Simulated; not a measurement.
Ac4+, configuration [Hg] 6p5.

Method: Dirac Kohn-Sham, BLYP, spin-unpolarised, spherical densities, point nucleus; open shells are shared between the two j in proportion to 2j + 1; computed with a radial shooting solver on a logarithmic mesh with Libxc functionals.

Energy parts (hartree):
| part | energy |
|---|---|
| total | -25784.3301 |
| kinetic | 31103.0929 |
| electron-nucleus | -66012.0198 |
| Hartree | 9575.3487 |
| exchange-correlation | -450.7518 |

Orbitals (lengths in bohr, moments of r in powers of bohr; <r^-3> diverges for s and p1/2):
orbital     occ.  eigenvalue (hartree)      <r^2>  <r^-3>   <1/r>      <r>
1s1/2          2             -3929.815  0.0002867       -   116.1  0.01431
2s1/2          2             -725.7353   0.004250       -   29.12  0.05940
2p1/2          2             -698.9557   0.002950       -   29.01  0.04832
2p3/2          4             -579.4365   0.004120   31340   21.93  0.05814
3s1/2          2             -181.8908    0.02749       -   10.62   0.1546
3p1/2          2             -169.7653    0.02479       -   10.52   0.1455
3p3/2          4             -142.4733    0.03097    7661   8.649   0.1632
3d3/2          4             -123.0954    0.02334    1358   8.552   0.1410
3d5/2          6             -117.4680    0.02500    1065   8.163   0.1463
4s1/2          2             -46.14304     0.1287       -   4.541   0.3374
4p1/2          2             -40.74486     0.1290       -   4.428   0.3365
4p3/2          4             -33.75226     0.1576    1980   3.784   0.3724
4d3/2          4             -25.10267     0.1587   326.4   3.600   0.3710
4d5/2          6             -23.80721     0.1680   249.3   3.464   0.3819
4f5/2          6             -12.47150     0.1665   59.84   3.180   0.3761
4f7/2          8             -12.14521     0.1713   56.23   3.129   0.3816
5s1/2          2             -10.89602     0.5705       -   1.984   0.7143
5p1/2          2              -8.86509     0.6274       -   1.870   0.7473
5p3/2          4              -7.29200     0.7684   443.4   1.635   0.8273
5d3/2          4              -4.33657      1.009   58.55   1.406   0.9423
5d5/2          6              -4.10820      1.072   44.14   1.357   0.9714
6s1/2          2              -2.71010      2.743       -  0.8437    1.569
6p1/2    1.66667              -2.12409      3.382       -  0.7529    1.740
6p3/2    3.33333              -1.84675      4.162   77.59  0.6668    1.931

The highest occupied level is 6p3/2 at -50.253 eV. Summed over all electrons, <r^2> = 46.60 bohr^2, which gives a Langevin (diamagnetic) susceptibility term of -36.9 x 10^-6 cm^3/mol.

The run behind this took 0.19 s (wall time) on one thread (processor not recorded).
